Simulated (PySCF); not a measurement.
NICS in one family of compounds.

NICS is the negative of the GIAO shielding at a point without a nucleus: at the ring centre (0) and 1 Å above and below it (1); zz is the component along the ring normal. Level: GIAO PBE0/pcSseg-1 (PySCF, non-relativistic, gas phase) on the GFN2-xTB geometries, one conformer each. Atom numbers follow the mapped SMILES.

Question: Order these rings by mean NICS(1)zz, lowest (most negative) first (ppm).
A. ring C3–C4–N5–N6–C7–N8 in `[CH3:1][S:2][c:3]1[cH:4][n:5][n:6][cH:7][n:8]1`
B. ring C5–C6–N7–N8–C9–N10 in `[F:1][C:2]([F:3])([F:4])[c:5]1[cH:6][n:7][n:8][cH:9][n:10]1`
C. ring C2–N3–C4–N5–N6–C7 in `[CH3:1][c:2]1[n:3][cH:4][n:5][n:6][c:7]1[CH3:8]`
D. ring C3–N4–N5–C6–N7–C8 in `[CH:1]#[C:2][c:3]1[n:4][n:5][cH:6][n:7][c:8]1[CH3:9]`

Answer: B (-28.1), C (-26.7), D (-25.2), A (-22.7).

| SMILES | ring | NICS(0) | NICS(1) | NICS(1)zz | HOMA | rms pucker (Å) | ring atoms with four or more neighbours |
| --- | --- | --- | --- | --- | --- | --- | --- |
| FC(F)(F)c1cnncn1 | 6-membered ring with 3 N; formal bonds all aromatic | -4.7 | -11.5 | -28.1 | 0.98 | 0.00 | 0 |
| Cc1ncnnc1C | 6-membered ring with 3 N; formal bonds all aromatic | -4.0 | -11.0 | -26.7 | 0.96 | 0.00 | 0 |
| C#Cc1nncnc1C | 6-membered ring with 3 N; formal bonds all aromatic | -3.9 | -10.7 | -25.2 | 0.95 | 0.00 | 0 |
| CSc1cnncn1 | 6-membered ring with 3 N; formal bonds all aromatic | -2.6 | -9.5 | -22.7 | 0.96 | 0.00 | 0 |

NICS(0) gives the same order. The isotropic NICS(1) gives the same order. HOMA uses Krygowski's 1993 parameters. NICS(1) and NICS(1)zz are means over the two faces.

Run times: 4 timed runs behind this (PBE0/pcSseg-1 NMR shielding; inputs of 12 to 15 atoms) needed 24 to 52 s of wall time each, on one thread of Arm Neoverse V1 (where recorded). Some hosts were shared with other jobs, which can slow a run.
